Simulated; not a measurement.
All-electron atom: Rn4+ in [Hg] 6p2. Calculated with a radial shooting solver on a logarithmic mesh with Libxc functionals: scalar-relativistic Kohn-Sham, LDA (Slater exchange, Perdew-Wang correlation), spin-polarised, spherical densities, finite nucleus; open shells are filled with parallel spins first (spin-orbit coupling, left out, can overturn this in heavy ions); Fermi nuclear charge, rms radius 5.6915 fm.

Radial electron density D(r) = 4 pi r^2 rho(r):

```
   r/bohr * D(r) (the largest magnitude, 165, reaches the edge; | marks zero)
 0.001421 |       *
  0.00191 |           *
 0.002568 |                *
 0.003453 |                      *
 0.004642 |                             *
 0.006241 |                                   *
 0.008391 |                                       *
  0.01128 |                                       *
  0.01517 |                                    *
  0.02039 |                                   *
  0.02742 |                                        *
  0.03686 |                                                  *
  0.04956 |                                                      *
  0.06663 |                                              *
  0.08958 |                                           *
   0.1204 |                                                   *
   0.1619 |                                             *
   0.2177 |                              *
   0.2927 |                                  *
   0.3935 |                               *
   0.5291 |               *
   0.7113 |          *
   0.9564 |       *
    1.286 |   *
    1.729 | *
    2.324 |*
    3.125 *
    4.201 *
    5.648 *
```

D(r) has 4 maxima, at r = 0.00977, 0.0465, 0.129, 0.327 bohr, and minima at 0.0191, 0.0827, 0.232 bohr, inside which lie 1.85, 10.95, 30.07 electrons.

The run behind this needed 0.3 s on one thread (processor not recorded).
